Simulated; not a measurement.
Rf4+, 100 electrons, occupied as [Rn] 5f14.

Calculated with a radial shooting solver on a logarithmic mesh with Libxc functionals: scalar-relativistic Kohn-Sham, r2SCAN, spin-polarised, spherical densities, finite nucleus; meta-GGA in the generalised Kohn-Sham scheme; Fermi nuclear charge, rms radius 5.95 fm (estimated from 0.836 A^(1/3) + 0.57 fm).

Energy parts (eV):
| part | energy |
|---|---|
| total | -1046628.60 |
| kinetic | 1309163.43 |
| electron-nucleus | -2717637.72 |
| Hartree | 377942.17 |
| exchange-correlation | -16096.48 |

Orbitals (lengths in bohr, moments of r in powers of bohr; <r^-3> diverges for s and p1/2):
orbital,occ.,eigenvalue (eV),<r^-3>
1s,2,-157847.7,-
2s,2,-31091.17,-
2p,6,-24503.19,81720
3s,2,-8193.911,-
3p,6,-6409.130,20870
3d,10,-5145.729,2027
4s,2,-2270.536,-
4p,6,-1689.512,5853
4d,10,-1205.592,530.8
4f,14,-729.8138,123.2
5s,2,-568.2601,-
5p,6,-381.0116,1539
5d,10,-211.6663,119.6
6s,2,-117.5153,-
6p,6,-72.4037,252.7
5f,14,-56.6055,16.58
6d,0,-35.3133,11.61
7s,0,-34.6063,-

The highest occupied level is 5f at -56.606 eV. The electron density at the nucleus is 1.95e+07 e/bohr^3 (large components only). The density falls to 0.001 e/bohr^3 at r = 3.03 bohr. Summed over all electrons, <r^2> = 42.61 bohr^2, which gives a Langevin (diamagnetic) susceptibility term of -33.7 x 10^-6 cm^3/mol.

Cost: the calculation behind this took 0.3 s of wall time on one thread (processor not recorded).
